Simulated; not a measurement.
An input meant for Cu(NCMe)(OMe) (C3H6CuNO) (charge 0, singlet; atoms displaced at random, 0.08 Å in each coordinate; with a point charge).

```yaml
crystal:
  periodic: [false, false, false]
  atoms:
    - {symbol: C, position_ang: [-0.062753, -0.528593, 2.049671]}
    - {symbol: C, position_ang: [0.032990, -0.659936, 3.575733]}
    - {symbol: C, position_ang: [-0.069008, -0.048396, -0.755362]}
    - {symbol: Cu, position_ang: [-0.069008, -0.348396, -0.755362]}
    - {symbol: N, position_ang: [-0.048842, -0.440592, 0.795173]}
    - {symbol: O, position_ang: [0.097270, -0.441985, -2.655194]}
    - {symbol: H, position_ang: [0.022170, -1.525111, 3.842427]}
    - {symbol: H, position_ang: [-0.835657, 0.057862, 3.953416]}
    - {symbol: H, position_ang: [0.820750, -0.059742, 4.048006]}
    - {symbol: H, position_ang: [-1.136438, 1.252801, -3.319442]}
    - {symbol: H, position_ang: [-0.133436, 0.542398, -4.530080]}
    - {symbol: H, position_ang: [0.869398, 1.497266, -3.416201]}
basis:
  gaussian: {orbitals: cc-pVDZ, point_charges: [{charge: 0.50, position_ang: [3.583, -0.394, -0.208]}]}
hamiltonian: {xc: {name: r2SCAN50}}
scf: {lower_state_search: off}
```

```sh
$ dft run in.yaml --threads 4 --pin off --events-out ev --progress --plain --max-ram 8704MiB
```

It prints (some lines left out):

```
Functional definition: r2SCAN50
1394 factors; integrals over basis functions are off by at most 1.1e-3 eV
mean field evaluation 1: about -49841.2298 eV, gradient 1.5e2 eV
mean field evaluation 2: about -49731.4365 eV, gradient 1.8e2 eV
mean field evaluation 4: about -49849.9025 eV, gradient 6.8e1 eV
mean field evaluation 8: about -49861.9993 eV, gradient 2.7e0 eV
mean field evaluation 16: about -49864.0206 eV, gradient 1.6e-1 eV
mean field evaluation 32: about -49864.0809 eV, gradient 2.2e-1 eV
a density is far from that of the atoms, so the factors are made again for it
1544 factors; integrals over basis functions are off by at most 9.9e-4 eV
mean field -49864.08275901 eV, -1832.4712423044 hartree, gradient 6.5e-6 eV, S^2 0.000000; 0 other end points of the search recorded, 0 dependent functions left out
reference -49864.08276922 eV, -1832.4712426796 hartree; 34, 34 occupied and 109, 109 virtual orbitals, 1544 factors
Total energy: -49864.08276922 eV, -1832.4712426796 hartree
Checks for a lower state left out: stability, starts, cluster_reference, orbital_swaps, neighbouring_geometries, increment
```

Problem. Something in this input is off. What?

Solution. One atom was put on top of another. Self-consistency was reached. The result belongs to that input, not to the species as meant.

Timing: the calculation behind this (12 atoms in its input) needed 7 s (wall time) on 4 threads of AMD EPYC 9R14. The host was shared, and the program was a development build.
